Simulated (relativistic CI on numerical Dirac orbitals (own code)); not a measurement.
# Energy levels of Bh15+

Calculated at this level of theory: Dirac-Coulomb-Breit CI, separate exchange-only KLI orbitals for each configuration, QED by a radiative potential, unscaled Slater integrals (own radial code, finite nucleus).

Configuration list (outside the closed core [Xe] 4f14 5d10): 5f6 6s2 6p6, 5f8 6s2 6p4, 5f8 6p6, 5f7 6s 6p6, 5f8 6s 6p5, 5f5 6s2 6p6 7s, 5f4 6s2 6p6 7s2, 5f5 6s2 6p6 8s. Levels of other configurations are missing.

| No. | Configuration | Term | J | E (eV) | % | Next component (%) | Lifetime (s) | jj configuration (%) |
| --- | --- | --- | --- | --- | --- | --- | --- | --- |
| 41 | 5f8 6s2 6p4 | 5H | 7 | 7.2642 | 22 | 16 5I | 1.04e-03 | 5f5/2^5 5f7/2^3 6p3/2^2 (88) |
| 42 | 5f8 6s2 6p4 | 7F | 1 | 7.2735 | 29 | 26 5D | 2.12e-03 | 5f5/2^5 5f7/2^3 6p3/2^2 (78) |
| 43 | 5f8 6s2 6p4 | 5M | 11 | 7.3382 | 25 | 22 7M | 7.48e-02 | 5f5/2^5 5f7/2^3 6p3/2^2 (75) |
| 44 | 5f8 6s2 6p4 | 5I | 7 | 7.3912 | 16 | 12 5H | 1.98e-03 | 5f5/2^5 5f7/2^3 6p3/2^2 (77) |
| 45 | 5f8 6s2 6p4 | 5I | 8 | 7.4130 | 23 | 15 3K | 1.36e-03 | 5f5/2^5 5f7/2^3 6p3/2^2 (84) |
| 46 | 5f8 6s2 6p4 | 7D | 3 | 7.4724 | 14 | 12 5D | 1.09e-03 | 5f5/2^5 5f7/2^3 6p3/2^2 (67) |
| 47 | 5f8 6s2 6p4 | 5I | 4 | 7.5071 | 13 | 10 5G | 1.21e-03 | 5f5/2^5 5f7/2^3 6p3/2^2 (77) |
| 48 | 5f8 6s2 6p4 | 7F | 6 | 7.5163 | 25 | 15 5G | 4.59e-04 | 5f5/2^4 5f7/2^4 6p3/2^2 (59) |
| 49 | 5f8 6s2 6p4 | 5K | 9 | 7.5673 | 27 | 18 3L | 3.43e-02 | 5f5/2^5 5f7/2^3 6p3/2^2 (81) |
| 50 | 5f8 6s2 6p4 | 5F | 2 | 7.6169 | 17 | 11 5G | 1.61e-03 | 5f5/2^5 5f7/2^3 6p3/2^2 (69) |
| 51 | 5f8 6s2 6p4 | 5L | 10 | 7.7647 | 32 | 21 3M | 3.49e-01 | 5f5/2^5 5f7/2^3 6p3/2^2 (90) |
| 52 | 5f8 6s2 6p4 | 5K | 8 | 7.9219 | 21 | 17 5I | 3.12e-02 | 5f5/2^5 5f7/2^3 6p3/2^2 (74) |
| 53 | 5f8 6s2 6p4 | 5G | 5 | 7.9843 | 14 | 13 5F | 1.09e-03 | 5f5/2^5 5f7/2^3 6p3/2^2 (75) |
| 54 | 5f8 6s2 6p4 | 7G | 4 | 7.9987 | 12 | 11 5G | 1.46e-03 | 5f5/2^5 5f7/2^3 6p3/2^2 (63) |
| 55 | 5f8 6s2 6p4 | 5G | 6 | 8.0737 | 14 | 11 3H | 2.48e-03 | 5f5/2^5 5f7/2^3 6p3/2^2 (83) |
| 56 | 5f8 6s2 6p4 | 5D | 0 | 8.0973 | 39 | 33 7F | 4.91e-03 | 5f5/2^5 5f7/2^3 6p3/2^2 (61) |
| 57 | 5f8 6s2 6p4 | 5H | 7 | 8.1301 | 20 | 16 5I | 7.26e-04 | 5f5/2^5 5f7/2^3 6p3/2^2 (88) |
| 58 | 5f8 6s2 6p4 | 5M | 11 | 8.1651 | 38 | 22 3N | 8.93e-01 | 5f5/2^5 5f7/2^3 6p3/2^2 (88) |
| 59 | 5f8 6s2 6p4 | 5G | 5 | 8.2128 | 13 | 13 3H | 1.44e-03 | 5f5/2^5 5f7/2^3 6p3/2^2 (74) |
| 60 | 5f8 6s2 6p4 | 5I | 8 | 8.2375 | 26 | 18 3K | 3.49e-03 | 5f5/2^5 5f7/2^3 6p3/2^2 (85) |
| 61 | 5f8 6s2 6p4 | 5K | 9 | 8.3505 | 28 | 17 7I | 1.15e-02 | 5f5/2^5 5f7/2^3 6p3/2^2 (78) |
| 62 | 5f8 6s2 6p4 | 5D | 2 | 8.3579 | 16 | 15 3P | 2.36e-03 | 5f7/2^2 6p3/2^2 (43) |
| 63 | 5f8 6s2 6p4 | 5D | 1 | 8.3899 | 24 | 24 7F | 2.27e-03 | 5f5/2^5 5f7/2^3 6p3/2^2 (66) |
| 64 | 5f8 6s2 6p4 | 5I | 6 | 8.4628 | 12 | 11 3H | 1.28e-03 | 5f5/2^5 5f7/2^3 6p3/2^2 (72) |
| 65 | 5f8 6s2 6p4 | 7F | 3 | 8.5192 | 16 | 12 5F | 1.33e-03 | 5f5/2^5 5f7/2^3 6p3/2^2 (58) |
| 66 | 5f8 6s2 6p4 | 5F | 5 | 8.6493 | 15 | 14 7D | 8.99e-04 | 5f5/2^5 5f7/2^3 6p3/2^2 (77) |
| 67 | 5f8 6s2 6p4 | 5D | 4 | 8.6711 | 15 | 13 7D | 8.46e-04 | 5f5/2^5 5f7/2^3 6p3/2^2 (66) |
| 68 | 5f8 6s2 6p4 | 7F | 5 | 8.6822 | 17 | 10 7D | 1.18e-03 | 5f5/2^5 5f7/2^3 6p3/2^2 (68) |
| 69 | 5f8 6s2 6p4 | 5L | 10 | 8.7180 | 38 | 22 3M | 1.33e-01 | 5f5/2^5 5f7/2^3 6p3/2^2 (80) |
| 70 | 5f8 6s2 6p4 | 7G | 6 | 8.7988 | 14 | 13 5G | 1.27e-03 | 5f5/2^5 5f7/2^3 6p3/2^2 (80) |
| 71 | 5f8 6s2 6p4 | 5G | 5 | 8.8000 | 14 | 10 3H | 1.31e-03 | 5f5/2^5 5f7/2^3 6p3/2^2 (73) |
| 72 | 5f8 6s2 6p4 | 7G | 4 | 8.8161 | 14 | 14 5D | 5.00e-04 | 5f5/2^4 5f7/2^4 6p3/2^2 (45) |
| 73 | 5f8 6s2 6p4 | 5K | 9 | 8.8554 | 29 | 19 3L | 5.09e-02 | 5f5/2^5 5f7/2^3 6p3/2^2 (82) |
| 74 | 5f8 6s2 6p4 | 5G | 2 | 8.8559 | 17 | 16 7F | 1.02e-03 | 5f5/2^5 5f7/2^3 6p3/2^2 (62) |
| 75 | 5f8 6s2 6p4 | 3G | 3 | 8.8888 | 14 | 13 5H | 1.03e-03 | 5f5/2^5 5f7/2^3 6p3/2^2 (73) |
| 76 | 5f8 6s2 6p4 | 3I | 7 | 8.9597 | 17 | 16 5H | 2.91e-03 | 5f5/2^5 5f7/2^3 6p3/2^2 (79) |
| 77 | 5f8 6s2 6p4 | 3K | 8 | 9.0653 | 23 | 15 5I | 1.68e-02 | 5f5/2^5 5f7/2^3 6p3/2^2 (84) |
| 78 | 5f8 6s2 6p4 | 5G | 3 | 9.0812 | 16 | 10 5F | 9.50e-04 | 5f5/2^5 5f7/2^3 6p3/2^2 (57) |
| 79 | 5f8 6s2 6p4 | 5G | 5 | 9.0899 | 13 | 12 3G | 1.54e-03 | 5f5/2^5 5f7/2^3 6p3/2^2 (73) |
| 80 | 5f8 6s2 6p4 | 5I | 7 | 9.1050 | 14 | 13 3I | 1.86e-03 | 5f5/2^5 5f7/2^3 6p3/2^2 (60) |
| 81 | 5f8 6s2 6p4 | 7F | 6 | 9.1371 | 12 | 11 5H | 8.86e-04 | 5f5/2^5 5f7/2^3 6p3/2^2 (68) |
| 82 | 5f8 6s2 6p4 | 5I | 8 | 9.2191 | 17 | 15 3K | 2.00e-03 | 5f5/2^5 5f7/2^3 6p3/2^2 (68) |
| 83 | 5f8 6s2 6p4 | 5D | 4 | 9.2460 | 12 | 12 5H | 1.67e-03 | 5f5/2^5 5f7/2^3 6p3/2^2 (77) |
| 84 | 5f8 6s2 6p4 | 5G | 2 | 9.3070 | 16 | 10 3F | 6.38e-04 | 5f5/2^4 5f7/2^4 6p3/2^2 (45) |
| 85 | 5f8 6s2 6p4 | 3L | 9 | 9.3286 | 24 | 21 5K | 2.64e-02 | 5f5/2^5 5f7/2^3 6p3/2^2 (82) |

Energies count from the lowest computed level; lifetimes are radiative, by E1, M1, E2, M2 decay to levels of this space only. Filled j subshells are mostly left out of the jj labels.

The mean weight of the leading LS term, summed over parents, in these 45 levels is 20 %, and that of the leading jj configuration (from the same eigenvectors) 72 %, so jj coupling describes them better and the LS labels are nominal.

At this charge energies of transitions that change n are usually good to better than 1 %, and those within a shell (Δn = 0) to a few per cent. Terms inside the open d or f shell come out 10 to 20 % too wide with unscaled integrals. Levels and lines within the n = 5 or 6 shells can be off by up to 10 % or somewhat more, and those that change n by about 2 %, since core polarisation is missing. The computed lowest level isn't the tabulated ground level, which NIST ASD gives as 5f6 7F0.

LS names give the leading component of a level, which can be under half, so a name can repeat, a term be missing and a line seem to break the LS rules.

Run time: the calculation behind this took 26 s on one thread (processor not recorded).
